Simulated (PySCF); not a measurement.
Species: C4H5Cl3NO (doublet state).
SMILES with atom numbers: `[CH2:1][NH:2][C:3](=[O:4])[CH2:5][C:6]([Cl:7])([Cl:8])[Cl:9]` (hydrogens: H10, H11 on C1; H12 on N2; H13, H14 on C5)

Geometry (GFN2-xTB, Å), atoms numbered from 1 in this order:
```
atom  x, y, z in Å
C1    -2.6487    0.4183    0.6921
N2    -1.5544   -0.1708    0.1556
C3    -0.2823    0.3386    0.2487
O4    -0.0273    1.3731    0.8275
C5     0.7411   -0.5577   -0.4604
C6     2.1539   -0.0126   -0.3684
Cl7    3.2604   -1.1261   -1.2226
Cl8    2.6813    0.1051    1.3191
Cl9    2.2721    1.5804   -1.1357
H10   -3.6044   -0.0453    0.5731
H11   -2.5112    1.3383    1.2212
H12   -1.6864   -1.0405   -0.3443
H13    0.7284   -1.5543   -0.0100
H14    0.4768   -0.6471   -1.5179
```

The hyperfine couplings belong to this conformer and change with its torsions.

Method: UKS B3LYP, pcH-1 on C Cl H N O, non-relativistic, mean-field spin-orbit, GIAO in PySCF. Isolated species at its GFN2-xTB geometry (one conformer only). The geometry wasn't refined by DFT: couplings that depend on bond lengths, twists or pyramidal angles can differ widely from those at the functional's own minimum. No stability test was run, so a lower SCF solution isn't excluded.

(1) Where do the isotropic ENDOR lines of N2, H11, H10, H13/H14 and H12 fall at 1211.3 mT, to first order?

(2) Which pairs are centred on the nuclear Larmor frequency, and which on half the coupling?

(3) At what field would the lower line of N2 fall to zero frequency?

Results:

(1) For S = 1/2 in fast tumbling each set of equivalent nuclei gives two lines, ν± = |νn ± a/2| to first order, with νn = g_N μN B/h and μN/h = 7.62259 MHz/T.

| nuclei | isotope | g_N | νn (MHz) | a_iso (MHz) | lower line (MHz) | upper line (MHz) |
| --- | --- | --- | --- | --- | --- | --- |
| N2 | 14N | 0.4038 | 3.73 | -3.78 | 1.84 | 5.62 |
| H11 | 1H | 5.5857 | 51.57 | -58.26 | 22.44 | 80.71 |
| H10 | 1H | 5.5857 | 51.57 | -57.90 | 22.62 | 80.53 |
| H13/H14 | 1H | 5.5857 | 51.57 | 11.44 | 45.85 | 57.30 |
| H12 | 1H | 5.5857 | 51.57 | -6.46 | 48.34 | 54.81 |

(2) Centred on νn, since |a| < 2νn: N2, H11, H10, H13/H14 and H12. No pair has |a| > 2νn.

(3) Where νn = |a|/2, that is B = 1.89 MHz/(0.4038 × 7.62259 MHz/T) = 613 mT, as far as first order holds there.

H10 and H11 aren't averaged: C1 is flat or nearly so (angle sum 360°), and its turn about the short C1–N2 bond (1.35 Å) is taken as slow.

The Mulliken spin populations are largest on C1 (+0.89), O4 (+0.11) and C3 (+0.07). C1 is the only atom above +0.15. The angles at C1 add up to 360.0°, so it is planar; its axial dipolar tensor and the negative couplings of its protons fit spin in a p orbital normal to that plane.

Timing: the PySCF run behind this (14 atoms in its input) needed 2.2 min on one thread of Arm Neoverse V2, with a peak memory of 1.2 GiB. The host was shared with other jobs.
